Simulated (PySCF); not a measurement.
**Finite-field polarisability of C⁺ (carbon, charge +1)**

[He] 2s2 2p1, 2P determinant. Computed with PySCF 2.14 in aug-cc-pCVTZ-DK with one added diffuse shell each of s, p, d, f type (8s7p5d3f, 75 functions), with scalar relativity by spin-free X2C-1e. Frozen: 1s2. Energy changes in a uniform field (μhartree):

```csv
axis,F (au),HF,MP2,CCSD,CCSD(T)
x,0.0056,-99.800,-89.299,-88.721,-88.748
x,0.0112,-399.190,-357.402,-354.957,-355.061
y,0.0057,-99.910,-94.701,-91.508,-91.490
y,0.0114,-399.707,-378.904,-366.149,-366.076
```

By symmetry the remaining axis equals x.

Q: Derive α along x at CCSD(T) from the two fields.

A: With ΔE = −αF²/2 − γF⁴/24, α = −(16 ΔE(F) − ΔE(2F))/(6F²) = 5.660 bohr³.

Q: And the mean polarisability at each level?

A: The components xx, yy, zz at CCSD(T) are 5.660, 5.631, 5.660, the third axis being equal by symmetry to one of the two computed. Means: HF 6.293, MP2 5.739, CCSD 5.649, CCSD(T) 5.650 bohr³.
